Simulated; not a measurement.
Consider the formal exchange of groups at the Si–O bond: `O[Si](O)(O)Cl` + `F[CH2][GeH2][Cl]` → `O[Si](O)(Cl)[GeH2][Cl]` + `OCF`.

Program: an electronic-structure code. Geometries: PBE0-D4/def2-TZVP. ΔE: electronic, gas phase. CCSD(T)/CBS is the MP2 limit (def2-TZVPP, def2-QZVPP) plus CCSD(T) − MP2 in def2-TZVPP, frozen cores. DFT in def2-TZVPP. B3LYP here is the variant with VWN-RPA as its local correlation; programs differ in this. For Ge outer-core shells are correlated without core-valence functions, which leaves a few kJ/mol of doubt a bond. Scalar relativity is left out up to krypton. Each species was taken in one conformer, which may not be the lowest.

```
             level  ΔE (kJ/mol)  difference from CCSD(T)/CBS
          B3LYP-D4        112.0                        -11.1
           ωB97X-V        114.9                         -8.2
           ωB97M-V        120.3                         -2.8
               PBE        100.4                        -22.7
            r2SCAN        118.0                         -5.1
              PBE0        108.7                        -14.4
             B3LYP        117.1                         -6.0
SCS-MP2/def2-TZVPP        127.6                          4.5
      HF/CBS(def2)        134.2                         11.1
    CCSD/CBS(def2)        125.9                          2.8
       CCSD(T)/CBS        123.1                            0
```

Largest T1 diagnostic among the species: 0.011.

In def2-TZVPP, CCSD(T) changes the Hartree–Fock value by −9.5 kJ/mol (the triples alone add −2.8 kJ/mol) and MP2 changes it by −3.9 kJ/mol. From PBE to PBE0 (25 % exact exchange), in def2-TZVPP and without D4, ΔE moves by +8.3 kJ/mol. The D4 term adds −5.1 kJ/mol with B3LYP and −3.2 kJ/mol with PBE0; it sums over pairs of atoms, weighted by their polarisabilities, and B3LYP, whose exchange is more repulsive, gets the larger term.

CCSD(T)/CBS has its own doubt, a few kJ/mol and more with outer-core shells, so smaller differences from it don't rank the levels.

Wall times of runs on species here (6 to 10 atoms): PBE0-D4/def2-TZVPP single point (4 runs), 0.9 to 5.5 s each on 2 to 4 threads, plus one NVIDIA H100 GPU for one of the runs; wB97X-V/def2-TZVPP single point (4 runs), 2.6 to 6.5 s each on 2 to 4 threads, plus one NVIDIA H100 GPU for one of the runs; MP2/def2-QZVPP single point (4 runs), 4.3 to 17 s each on 2 to 4 threads, plus one NVIDIA H100 GPU for one of the runs; PBE0-D4/def2-TZVP vibrational analysis (2 runs), 24 to 70 s each on 2 to 4 threads. They ran on AMD EPYC 7R13 or Arm Neoverse V1 (where recorded). Some hosts and some GPUs were shared with other jobs. The program was a development build.
